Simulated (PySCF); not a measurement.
In(CNMe)Me3, C₅H₁₂InN.
SMILES: `C[N+]#[C-]->[In]([CH3])([CH3])[CH3]`

The calculation used TDDFT PBE0/def2-SVPD, vertical, gas phase, core orbitals frozen in the response, def2 core potentials past Kr in PySCF. Geometry: PBE0-D3(BJ)/def2-SVP; no solvent, vibrations or thermal averaging. Spin–orbit coupling is left out.

**Question.** List the vertical singlet excitations with oscillator strengths and describe the spectrum.

**Answer.** 

```
state  E (eV)  E (kJ/mol)  λ (nm)       f  |μ| (D)  main configurations (H = HOMO, L = LUMO)
   S1    4.69         452   264.4  0.0017     0.31          H→L/L+1 (≥72%), H-1→L/L+1 (≥16%)
   S2    4.72         455   262.9   0.013     0.84            H-1→L/L+1 (50%), H→L/L+1 (49%)
   S3    4.72         456   262.5   0.013     0.85          H-1→L/L+1 (≥75%), H→L/L+1 (≥22%)
   S4    4.84         467   256.0   0.097     2.30          H-1→L/L+1 (≥46%), H→L/L+1 (≥40%)
   S5    5.43         524   228.1   0.026     1.11                  H→L+2 (87%), H→L+3 (12%)
   S6    5.45         526   227.4   0.026     1.12              H-1→L+2 (87%), H-1→L+3 (12%)
   S7    5.88         568   210.7   0.050     1.50                  H→L+3 (85%), H→L+2 (12%)
   S8    5.90         569   210.2   0.050     1.49              H-1→L+3 (84%), H-1→L+2 (12%)
   S9    6.76         652   183.4   0.018     0.83    H-1→L+4 (30%), H→L+4 (28%), H→L+7 (9%)
  S10    6.77         653   183.2   0.015     0.76   H→L+4 (32%), H-1→L+4 (27%), H→L+7 (13%)
```

Triplets (Tamm–Dancoff): T1 4.56 eV, H→L/L+1 (≥64%), H-1→L/L+1 (≥30%); T2 4.60 eV, H→L/L+1 (≥56%), H-1→L/L+1 (≥36%); T3 4.62 eV, H-1→L/L+1 (≥56%), H→L/L+1 (≥38%); T4 4.69 eV, H-1→L/L+1 (≥58%), H→L/L+1 (≥29%).

The lowest singlet comes at 264 nm (452 kJ/mol) in the ultraviolet; it is very weak; its leading configuration is HOMO→LUMO/LUMO+1 (≥72%). The strongest level in the table is S4 at 4.84 eV (256 nm, f = 0.097). S2/S3 and S9/S10 lie within about 0.01 eV of each other in each set. Löwdin shares by element: HOMO (one of a set within 0.03 eV) carbon 52% or more, indium 19%, hydrogen 5% or more (atoms not listed hold the other 24%); LUMO (one of a set within 0.03 eV) carbon 43% or more, nitrogen 30%, indium 7%, hydrogen 5% or more. Orbital energies (eV): HOMO-3 -9.94, HOMO-2 -8.61, HOMO-1 -6.32, HOMO -6.30, LUMO -0.59, LUMO+1 -0.59, LUMO+2 -0.10. Of the 10 states listed, 9 reach f = 0.01 and none stays under 0.0005. The listed states span 2.08 eV, and the widest gap between neighbours is 0.86 eV (S8 to S9). No computed singlet lies in the visible range (380 to 750 nm); the lowest, at 264 nm, stands 1.43 eV above its violet end (3.26 eV). Orbitals of the list HOMO-3 to LUMO+2 that lie within 0.01 eV of each other are written together with a slash and their weights summed (≥ marks a lower bound); for degenerate orbitals outside that list single weights are arbitrary. Singlets were solved by full linear response, triplets in the Tamm–Dancoff approximation.

The run took 3.5 min wall, 2.7 min CPU (grids of density and orbitals included) on Intel Xeon at 2.50 GHz, one thread, on a shared host, and the process peaked at 1.1 GiB of memory.
